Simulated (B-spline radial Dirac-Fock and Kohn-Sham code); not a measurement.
The Po atom: differential elastic cross section for electrons at 11 keV

Method: relativistic (Dirac) partial waves in the static field of the Dirac-Fock atom with Furness-McCarthy exchange, without polarisation or absorption potentials. Computed with a radial finite-basis atomic code.

```
θ (°)  dσ/dΩ (a₀²/sr)  Sherman function
    5            23.1             0.000
   10            3.14             0.001
   15           0.961             0.004
   20           0.407             0.005
   25           0.218             0.001
   30           0.134            -0.010
   35          0.0880            -0.024
   40          0.0614            -0.034
   45          0.0448            -0.033
   50          0.0338            -0.019
   55          0.0262             0.010
   60          0.0206             0.050
   65          0.0165             0.095
   70          0.0133             0.137
   75          0.0109             0.169
   80         0.00899             0.182
   85         0.00758             0.168
   90         0.00655             0.122
   95         0.00587             0.046
  100         0.00548            -0.048
  105         0.00536            -0.144
  110         0.00546            -0.223
  115         0.00577            -0.276
  120         0.00623            -0.301
  125         0.00681            -0.303
  130         0.00748            -0.289
  135         0.00820            -0.266
  140         0.00894            -0.237
  145         0.00967            -0.206
  150          0.0104            -0.174
  155          0.0110            -0.143
  160          0.0115            -0.112
  165          0.0120            -0.083
  170          0.0123            -0.055
  175          0.0125            -0.027
```

The total elastic cross section is 3.34 a₀², the first transport cross section 0.154 a₀² and the second, weighted with (3/2) sin²θ, 0.240 a₀². The mean deflection is ⟨1 − cos θ⟩ = 0.0460, and 1.4 % of the collisions scatter beyond 90°.

On this grid of angles the cross section has a minimum near 105°.

Phase shifts modulo π (rad) for κ = −1 to −5: 0.810, -0.925, 0.988, 0.091, -0.555.
